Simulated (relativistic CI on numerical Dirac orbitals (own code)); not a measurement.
Slater and spin-orbit integrals, Rn29+

These numbers are calculated, not measured: Dirac-Coulomb-Breit CI, KLI orbitals optimised for each configuration, a model potential for QED, unscaled Slater integrals (own radial code, finite nucleus).

Slater integrals F^k, G^k are unscaled and averaged over j, outside the closed core [Ar] 3d10; ζ comes from projecting the Hamiltonian with its Breit term on Σ l·s of the shell.

- 4s2.4p6.4d10.4f11: F^2(4f,4f) = 278850, F^4(4f,4f) = 180940, F^6(4f,4f) = 132040, ζ(4f) = 17628 cm⁻¹; <r>(4f) = 0.3721, <r^2>(4f) = 0.1598 (bohr units).
- 4s2.4p6.4d10.4f10.5s: F^2(4f,4f) = 281460, F^4(4f,4f) = 182740, F^6(4f,4f) = 133400, ζ(4f) = 17992, G^3(4f,5s) = 40569 cm⁻¹; <r>(4f) = 0.3692, <r^2>(4f) = 0.1573, <r>(5s) = 0.6652, <r^2>(5s) = 0.4931 (bohr units).
- 4s2.4p6.4d9.4f12: ζ(4d) = 100990, F^2(4f,4f) = 278470, F^4(4f,4f) = 180670, F^6(4f,4f) = 131840, F^2(4d,4f) = 260310, F^4(4d,4f) = 169260, G^1(4d,4f) = 281850, G^3(4d,4f) = 189000, G^5(4d,4f) = 137250, ζ(4f) = 17501 cm⁻¹; <r>(4d) = 0.3822, <r^2>(4d) = 0.1675, <r>(4f) = 0.3725, <r^2>(4f) = 0.1602 (bohr units).

Averages of the first 10 configurations, taken without configuration mixing, which lowers the lowest level and can move excited configurations by several eV; other configurations of the list can lie among them:

```csv
Configuration,Parity,States,Average energy above the lowest level (eV)
4s2.4p6.4d10.4f11,odd,364,17.9
4s2.4p6.4d10.4f10.5s,even,2002,154.0
4s2.4p6.4d9.4f12,even,910,334.7
4s2.4p6.4d10.4f9.5s2,odd,2002,301.7
4s2.4p6.4d10.4f10.5p,odd,6006,247.7
4s2.4p6.4d8.4f13,odd,630,654.1
4s2.4p6.4d10.4f10.5d,even,10010,364.0
4s2.4p5.4d10.4f12,odd,546,641.0
4s2.4p6.4d10.4f10.6s,even,2002,521.2
4s2.4p4.4d10.4f13,odd,210,1264.6
```

The calculation behind this needed 2.3 s on one thread (processor not recorded).
